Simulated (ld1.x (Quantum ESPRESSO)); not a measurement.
# Pseudopotential generation for Ti: RRKJ, PBE, scalar-relativistic.

```json
{"Element": "Ti", "Generator": "ld1.x (Quantum ESPRESSO) 7.5", "Type": "norm-conserving RRKJ (Kleinman–Bylander form)", "Functional": "PBE", "Relativity": "scalar-relativistic", "Frozen core": "[Ar]", "Valence charge": "4", "Reference configuration": "3d2 4s2 4p0", "Partial waves": "4p (bound, empty): rc 2.80 bohr; 3d (bound): rc 1.10 bohr; 4s (bound): rc 2.25 bohr", "Local potential": "the s channel", "Core correction": "a·sin(br)/r model core, default radius (core density twice the valence density)"}
```

All-electron outer shells of the reference configuration (PBE, scalar-relativistic, ld1.x):

```tsv
shell	level (eV)	outermost node (bohr)	outermost maximum (bohr)
3s	-62.63	0.40	0.87
3p	-38.86	0.37	0.90
4s	-4.47	1.24	2.92
3d	-4.26	–	0.98
4p	-1.47	1.39	3.80
```

(1) Estimate the cutoffs (Ry, on a coarse ladder) from which the occupation-weighted sum of valence levels, in a spherical-Bessel basis at the reference potential, stays within 10 and 1 mRy of its value at 400 Ry.

(2) Does the potential have ghost states?

(3) Which valence shell sets the plane-wave cutoff?

Results:

(1) 110 Ry and 140 Ry.

(2) No extra level below or beside the all-electron valence levels (p, d, s, f tested).

(3) 3d: its level needs 120 Ry to come within 1 mRy, against 15 Ry for 4s.

Its largest configuration-test error is -545 meV (3d1 4s0 4p0). 1 of 7 tests not solved or not reliable.

The run behind this took 1.4 s on one thread (processor not recorded).
